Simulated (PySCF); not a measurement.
# MSi for M along the sixth-period p block

PBE with triple-zeta basis sets in PySCF, for the lowest determinant that a PBE0 search found; no spin–orbit coupling. De refers to high-spin ground-configuration atoms. A positive dipole means M(−)Si(+).

```json
{"M": "Tl", "basis": "def2-TZVPP", "state (unpaired electrons)": "quartet (σ ↑, π ↑↑)", "Re (Å)": "2.682", "ωe (cm⁻¹)": "224", "De (eV)": "2.39", "μ (D)": "-2.25"}
{"M": "Pb", "basis": "def2-TZVPP", "state (unpaired electrons)": "triplet (π ↑↑)", "Re (Å)": "2.621", "ωe (cm⁻¹)": "300", "De (eV)": "2.84", "μ (D)": "-1.60"}
{"M": "Bi", "basis": "def2-TZVPP", "state (unpaired electrons)": "doublet (π ↑)", "Re (Å)": "2.484", "ωe (cm⁻¹)": "366", "De (eV)": "2.92", "μ (D)": "-0.64"}
{"M": "At", "basis": "def2-TZVPP", "state (unpaired electrons)": "doublet (π ↑)", "Re (Å)": "2.556", "ωe (cm⁻¹)": "323", "De (eV)": "3.24", "μ (D)": "0.13"}
```

The shortest bond is that of SiBi (2.484 Å), the longest that of TlSi (2.682 Å). SiAt is bound most strongly (3.24 eV) and TlSi least (2.39 eV).

The state changes along the series, so neighbouring rows are not always alike in their bonding.

These are scalar-relativistic numbers at best; spin–orbit coupling would shift them, the dissociation energy most. States were picked by a PBE0 search and need not be the measured ground states.
